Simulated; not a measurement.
Program: an electronic-structure code. Geometries: PBE0-D4/def2-TZVP. ΔE: electronic, gas phase. CBS: MP2 limit from def2 TZ/QZ plus the TZ coupled-cluster correction, frozen cores. This one scheme is used for every species. Functionals use def2-TZVPP. B3LYP here is the variant with VWN-RPA as its local correlation; programs differ in this. One conformer a species, not always the lowest.

Reaction (hydrogenolysis of a C–Si bond): `C[Si](C)(C)C[Si](C)(F)F` + H₂ → `C[Si](C)(F)F` + trimethylsilane

`C[Si](C)(C)C[Si](C)(F)F`:

```xyz
23

C    -1.461   -0.640   -1.697
Si    0.104   -0.939   -0.716
C     1.473   -1.498   -1.870
C    -0.185   -2.245    0.593
C     0.659    0.672    0.104
Si   -0.476    1.484    1.301
C     0.131    3.051    2.067
F    -1.869    1.793    0.581
F    -0.822    0.460    2.479
H    -2.280   -0.313   -1.052
H    -1.774   -1.555   -2.207
H    -1.310    0.131   -2.457
H     1.671   -0.749   -2.642
H     2.405   -1.672   -1.326
H     1.201   -2.430   -2.372
H    -0.977   -1.949    1.284
H     0.719   -2.421    1.182
H    -0.471   -3.194    0.131
H     0.882    1.397   -0.689
H     1.608    0.480    0.621
H     1.055    2.879    2.624
H     0.330    3.806    1.303
H    -0.614    3.452    2.758
```

H₂:

Cartesian coordinates in Å:
```
H 0.132 0.017 0.348
H -0.132 -0.017 -0.348
```

`C[Si](C)(F)F`:

Z-matrix (Å, degrees):
```
C
Si 1 1.845
H 1 1.092 2 110.5
H 1 1.093 2 110.9 3 -119.9
H 1 1.093 2 110.9 3 119.9
C 2 1.845 1 115.8 3 180.0
F 2 1.596 1 108.7 3 -57.4
F 2 1.596 1 108.7 3 57.4
H 6 1.092 2 110.5 1 -180.0
H 6 1.093 2 110.9 1 -60.1
H 6 1.093 2 110.9 1 60.1
```

`C[SiH](C)C`:

Z-matrix (Å, degrees):
```
C
Si 1 1.874
H 1 1.093 2 111.2
H 1 1.093 2 111.1 3 120.1
H 1 1.094 2 110.9 3 -119.9
C 2 1.874 1 110.3 3 -178.9
C 2 1.874 1 110.3 3 58.9
H 2 1.494 1 108.6 3 -60.0
H 6 1.093 2 111.1 1 179.0
H 6 1.094 2 110.9 1 -61.1
H 6 1.093 2 111.1 1 58.9
H 7 1.093 2 111.2 1 -58.8
H 7 1.094 2 110.9 1 61.1
H 7 1.093 2 111.1 1 -178.9
```

Is it downhill or uphill in electronic energy at CCSD(T)/CBS, and by how much? (Best estimate.)

The calculation gave: Downhill: ΔE = -1.6 kcal/mol.

What do these levels give: revPBE-D4, B97M-V, B3LYP-D4, r2SCANh-D4, ωB97M-V, PBE, BLYP, r2SCAN, PBE0, CCSD(T)/def2-SVP, SCS-MP2/def2-TZVPP, CCSD/CBS(def2)? (Estimate.)

Computed: revPBE-D4 0.4, B97M-V -3.3, B3LYP-D4 -1.9, r2SCANh-D4 -1.6, ωB97M-V -1.5, PBE -4.9, BLYP -8.2, r2SCAN -2.7, PBE0 -5.2, CCSD(T)/def2-SVP -3.4, SCS-MP2/def2-TZVPP -2.7, CCSD/CBS(def2) -3.2 kcal/mol.

Largest T1 diagnostic among the species: 0.011.

Leaving LDA and LC-ωPBE aside and taking each functional with its dispersion term where it has one, the values, not all of them listed here, spread over 5.4 kcal/mol, from B2PLYP to revPBE-D4. LDA lies +3.4 kcal/mol from PBE without D4. From r2SCAN to r2SCAN0 (25 % exact exchange), in def2-TZVPP and without D4, ΔE moves by −0.8 kcal/mol. The D4 term adds +5.8 kcal/mol with B3LYP and +3.5 kcal/mol with PBE0; it sums over pairs of atoms, weighted by their polarisabilities, and B3LYP, whose exchange is more repulsive, gets the larger term.

Wall times of runs on species here (2 to 23 atoms): revPBE-D4/def2-TZVPP single point (4 runs), 0.1 to 3.3 s each on 2 to 6 threads, plus one NVIDIA H100 GPU for one of the runs; PBE-D4/def2-TZVPP single point (4 runs), 0.1 to 4.1 s each on 2 to 6 threads, plus one NVIDIA H100 GPU for one of the runs; r2SCANh-D4/def2-TZVPP single point (4 runs), 0.2 to 8.5 s each on 2 to 6 threads, plus one NVIDIA H100 GPU for one of the runs; B97M-V/def2-TZVPP single point (4 runs), 0.15 to 15 s each on 2 to 6 threads, plus one NVIDIA H100 GPU for one of the runs; PBE0-D4/def2-TZVP relaxation (4 runs), 0.15 to 29 s each on 2 to 6 threads, plus one NVIDIA H100 GPU for one of the runs; PBE0-D4/def2-TZVP vibrational analysis (3 runs), 0.15 s to 4.1 min each on 2 to 4 threads. The processor was Arm Neoverse V2 (where recorded). Some hosts and some GPUs were shared, and the program was a development build.
